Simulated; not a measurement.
Isolated molecules relaxed with PBE0-D4/def2-TZVP; ΔE leaves out vibrations. CBS: MP2 limit from def2 TZ/QZ plus the TZ coupled-cluster correction, frozen cores. Scalar relativity is left out up to krypton. One conformer a species, not always the lowest.

Reaction (ligand exchange at a Zn–O bond): `[SiH3][O][Zn][Cl]` + ethanol → `CC[O][Zn][Cl]` + silanol

`[SiH3][O][Zn][Cl]`:

```xyz
7

Si   -0.443    1.129   -0.054
O     0.463   -0.156   -0.468
Zn    0.837   -1.819   -0.058
Cl    1.338   -3.791    0.359
H    -0.153    1.571    1.339
H    -1.898    0.814   -0.136
H    -0.145    2.251   -0.982
```

`CCO`:

Z-matrix (Å, degrees):
```
C
C 1 1.513
H 1 1.092 2 110.6
H 1 1.093 2 110.8 3 120.4
H 1 1.095 2 111.1 3 -120.1
O 2 1.413 1 112.9 3 56.8
H 2 1.099 1 110.2 3 -178.8
H 2 1.093 1 110.3 3 -60.9
H 6 0.961 2 108.2 1 58.8
```

`CC[O][Zn][Cl]`:

```xyz
10

C     0.770   -0.784   -1.169
C    -0.008    0.257   -0.397
O    -0.189   -0.195    0.925
Zn   -1.034    0.664    2.212
Cl   -2.000    1.559    3.828
H     1.744   -0.951   -0.706
H     0.229   -1.732   -1.180
H     0.926   -0.460   -2.202
H     0.537    1.211   -0.419
H    -0.975    0.431   -0.892
```

`O[SiH3]`:

Z-matrix (Å, degrees):
```
Si
O 1 1.648
H 1 1.489 2 111.7
H 1 1.489 2 111.7 3 120.9
H 1 1.481 2 105.9 3 -119.6
H 2 0.957 1 117.9 3 -60.5
```

```json
{"species": "`[SiH3][O][Zn][Cl]`", "HF/def2-SVP energy (Eh)": "-2602.42322"}
{"species": "`CCO`", "HF/def2-SVP energy (Eh)": "-153.96672"}
{"species": "`CC[O][Zn][Cl]`", "HF/def2-SVP energy (Eh)": "-2390.37173"}
{"species": "`O[SiH3]`", "HF/def2-SVP energy (Eh)": "-366.00217"}
```

Task: Work out ΔE.

Result: ΔE = (-2390.37173) + (-366.00217) − (-2602.42322) − (-153.96672) = 0.01604 Eh = +42.1 kJ/mol. CCSD(T)/CBS gives +29.5 kJ/mol.

Task: What do rigid-rotor, harmonic-oscillator terms from PBE0-D4/def2-TZVP frequencies (298.15 K, 1 bar) make of the CCSD(T)/CBS value? (Best estimate.)

Result: Computed: ΔZPE = -2.8 kJ/mol, ΔH = +26.9 kJ/mol, ΔS = -9 J/(mol·K), ΔG = +29.6 kJ/mol. Modes under 50 cm⁻¹ make the entropy rough.

Largest T1 diagnostic among the species: 0.015.

From r2SCAN to r2SCAN0 (25 % exact exchange), in def2-TZVPP and without D4, ΔE moves by +4.3 kJ/mol. At CCSD(T), def2-SVP lies +6.1 kJ/mol from the extrapolated value and def2-TZVPP +0.5 kJ/mol. Leaving LDA and LC-ωPBE aside and taking each functional with its dispersion term where it has one, the values, not all of them listed here, spread over 11.2 kJ/mol, from BLYP-D4 to BHLYP-D4.

Wall times of runs on species here (6 to 10 atoms): CCSD(T)/def2-SVP single point (2 runs), 0.4 to 2 s each on 2 threads; BLYP-D4/def2-TZVPP single point (4 runs), 0.9 to 2.8 s each on 2 to 4 threads; BHLYP-D4/def2-TZVPP single point (4 runs), 1 to 5 s each on 2 to 4 threads; LC-wPBE/def2-TZVPP single point (2 runs), 2.4 to 3.5 s each on 4 threads; PBE0-D4/def2-TZVP relaxation (4 runs), 6 to 59 s each on 2 to 4 threads; PBE0-D4/def2-TZVP vibrational analysis (4 runs), 22 s to 3.3 min each on 2 to 4 threads. The processor was Arm Neoverse V1 (where recorded). Some hosts were shared with other jobs. The program was a development build.
